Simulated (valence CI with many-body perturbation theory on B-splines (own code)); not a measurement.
Values are calculated unless marked as measured or tabulated.
Energy levels of Pa9+

Method: configuration interaction combined with many-body perturbation theory (CI+MBPT): four valence electrons over a frozen Dirac-Fock core [Xe] 4f14 5d10, a basis of 7 s, 7 p, 7 d, 7 f, 4 g, 2 h functions for each j, with the one-electron correlation potential Σ1, the two-electron term Σ2, the three-electron term Σ3, Breit, model QED; selected CI, second order for the rest, scaled by the run's own slope (own B-spline code, finite nucleus).

No measured spectrum was set against this ion. As an estimate, levels hold to about 250 cm⁻¹ or 0.2 % of their energy and the worst to 1 %, as in measured heavy ions of charge 2 to 7; those with d or f electrons hold less well.

Levels 1 to 39 of 39, with energies above the lowest level, (6s^2 6p1/2^2) J=0. "Leading %" is the weight of the configuration and term that name the level; weights of strongly mixed levels are sums over their largest components and can fall short, so below about 35 % the name and the second component can differ from the true leading terms, or belong to a minority configuration. In the jj column 3d3/2^4 stands for four electrons in 3d with j = 3/2.

| No. | Configuration | Term | J | E (eV) | Leading % | Second component | Leading jj | g |
| --- | --- | --- | --- | --- | --- | --- | --- | --- |
| 1 | 6s²6p² | ³P | 0 | 0.000 | 73 | 26 % 6s²6p² ¹S | 6s^2 6p1/2^2 (98 %) |  |
| 2 | 6s²6p² | ³P | 1 | 10.675 | 99 |  | 6s^2 6p1/2 6p3/2 (99 %) | 1.501 |
| 3 | 6s²6p² | ¹D | 2 | 11.529 | 60 | 38 % 6s²6p² ³P | 6s^2 6p1/2 6p3/2 (97 %) | 1.190 |
| 4 | 5f6s²6p | ³G | 3 | 19.933 | 70 | 22 % 5f6s²6p ¹F | 5f5/2 6s^2 6p1/2 (99 %) | 0.831 |
| 5 | 5f6s²6p | ³F | 2 | 20.932 | 47 | 24 % 5f6s²6p ¹D | 5f5/2 6s^2 6p1/2 (88 %) | 0.912 |
| 6 | 5f6s²6p | ³D | 3 | 21.315 | 47 | 34 % 5f6s²6p ³F | 5f7/2 6s^2 6p1/2 (98 %) | 1.181 |
| 7 | 5f6s²6p | ³G | 4 | 21.638 | 45 | 29 % 5f6s²6p ³F | 5f7/2 6s^2 6p1/2 (98 %) | 1.095 |
| 8 | 6s²6p² | ³P | 2 | 23.256 | 52 | 36 % 6s²6p² ¹D | 6s^2 6p3/2^2 (88 %) | 1.248 |
| 9 | 6s²6p² | ¹S | 0 | 25.297 | 71 | 26 % 6s²6p² ³P | 6s^2 6p3/2^2 (96 %) |  |
| 10 | 6s6p³ | ⁵S° | 2 | 30.128 | 40 | 39 % 6s6p³ ³P° | 6s 6p1/2^2 6p3/2 (92 %) | 1.631 |
| 11 | 5f6s²6p | ³F | 3 | 31.456 | 36 | 35 % 5f6s²6p ¹F | 5f5/2 6s^2 6p3/2 (94 %) | 0.963 |
| 12 | 5f6s²6p | ³F | 4 | 32.113 | 49 | 46 % 5f6s²6p ³G | 5f5/2 6s^2 6p3/2 (54 %) | 1.149 |
| 13 | 5f6s²6p | ³D | 2 | 32.393 | 51 | 39 % 5f6s²6p ³F | 5f5/2 6s^2 6p3/2 (96 %) | 0.952 |
| 14 | 5f6s²6p | ³G | 5 | 32.782 | 98 |  | 5f7/2 6s^2 6p3/2 (98 %) | 1.200 |
| 15 | 5f6s²6p | ³D | 3 | 32.852 | 50 | 25 % 5f6s²6p ¹F | 5f7/2 6s^2 6p3/2 (93 %) | 1.189 |
| 16 | 5f6s²6p | ³D | 1 | 32.940 | 98 |  | 5f5/2 6s^2 6p3/2 (98 %) | 0.498 |
| 17 | 6s6p³ | ³D° | 1 | 33.071 | 43 | 20 % 6s6p³ ³P° | 6s 6p1/2^2 6p3/2 (88 %) | 0.999 |
| 18 | 5f6s²6p | ¹G | 4 | 33.606 | 70 | 20 % 5f6s²6p ³F | 5f7/2 6s^2 6p3/2 (53 %) | 1.054 |
| 19 | 5f6s²6p | ¹D | 2 | 34.627 | 64 | 27 % 5f6s²6p ³D | 5f7/2 6s^2 6p3/2 (94 %) | 1.029 |
| 20 | 6s²6p6d | ³F° | 2 | 38.490 | 32 | 24 % 5f6s6p² ⁵G° | 5f5/2 6s 6p1/2^2 (54 %) | 0.677 |
| 21 | 5f6s6p² | ⁵G° | 3 | 39.384 | 26 | 20 % 5f6s6p² ³F° | 5f5/2 6s 6p1/2^2 (75 %) | 1.115 |
| 22 | 6s6p³ | ³D° | 2 | 39.543 | 39 | 34 % 6s6p³ ⁵S° | 6s 6p1/2 6p3/2^2 (73 %) | 1.419 |
| 23 | 6s²6p6d | ³F° | 2 | 39.962 | 29 | 22 % 5f6s6p² ⁵G° | 6s^2 6p1/2 6d3/2 (45 %) | 0.802 |
| 24 | 5f6s6p² | ³F° | 4 | 40.550 | 27 | 26 % 5f6s6p² ⁵D° | 5f7/2 6s 6p1/2^2 (92 %) | 1.296 |
| 25 | 6s6p³ | ³D° | 3 | 40.991 | 51 | 13 % 6s²6p6d ³F° | 6s 6p1/2 6p3/2^2 (51 %) | 1.235 |
| 26 | 5f²6s² | ³H | 4 | 41.542 | 92 | 6 % 5f²6s² ¹G | 5f5/2^2 6s^2 (92 %) | 0.814 |
| 27 | 6s²6p6d | ³D° | 1 | 41.887 | 51 | 20 % 6s²6p6d ¹P° | 6s^2 6p1/2 6d3/2 (83 %) | 0.902 |
| 28 | 5f6s6p² | ³G° | 3 | 42.092 | 27 | 18 % 5f6s6p² ¹F° | 5f7/2 6s 6p1/2^2 (64 %) | 1.013 |
| 29 | 5f²6s² | ³H | 5 | 42.231 | 98 |  | 5f5/2 5f7/2 6s^2 (98 %) | 1.033 |
| 30 | 5f²6s² | ³F | 2 | 42.288 | 91 | 7 % 5f²6s² ¹D | 5f5/2^2 6s^2 (78 %) | 0.691 |
| 31 | 5f²6s² | ³F | 3 | 42.794 | 98 |  | 5f5/2 5f7/2 6s^2 (98 %) | 1.083 |
| 32 | 5f²6s² | ³F | 4 | 42.877 | 54 | 39 % 5f²6s² ¹G | 5f5/2 5f7/2 6s^2 (90 %) | 1.128 |
| 33 | 5f²6s² | ³H | 6 | 42.879 | 96 |  | 5f7/2^2 6s^2 (72 %) | 1.162 |
| 34 | 6s²6p6d | ³P° | 2 | 43.306 | 32 | 19 % 6s²6p6d ³D° | 6s^2 6p1/2 6d5/2 (69 %) | 1.213 |
| 35 | 6s6p³ | ³P° | 0 | 43.583 | 93 |  | 6s 6p1/2 6p3/2^2 (93 %) |  |
| 36 | 6s²6p6d | ³F° | 3 | 43.697 | 38 | 33 % 6s6p³ ³D° | 6s^2 6p1/2 6d5/2 (52 %) | 1.161 |
| 37 | 5f²6s² | ¹G | 4 | 43.752 | 52 | 43 % 5f²6s² ³F | 5f7/2^2 6s^2 (94 %) | 1.106 |
| 38 | 5f²6s² | ¹D | 2 | 44.235 | 59 | 33 % 5f²6s² ³P | 5f5/2 5f7/2 6s^2 (69 %) | 1.146 |
| 39 | 5f²6s² | ³P | 0 | 44.381 | 94 | 4 % 5f²6s² ¹S | 5f5/2^2 6s^2 (75 %) |  |

The ionisation energy to 6s²6p ²P°1/2 of the next ion comes out as 138.37 eV (NIST: 137 ± 2.2 eV (theoretical)). All 39 levels together are meant to be complete up to 44.491 eV.

Run time: the calculation behind this took 2 min on one thread of Arm Neoverse V2. The host was shared with other jobs.
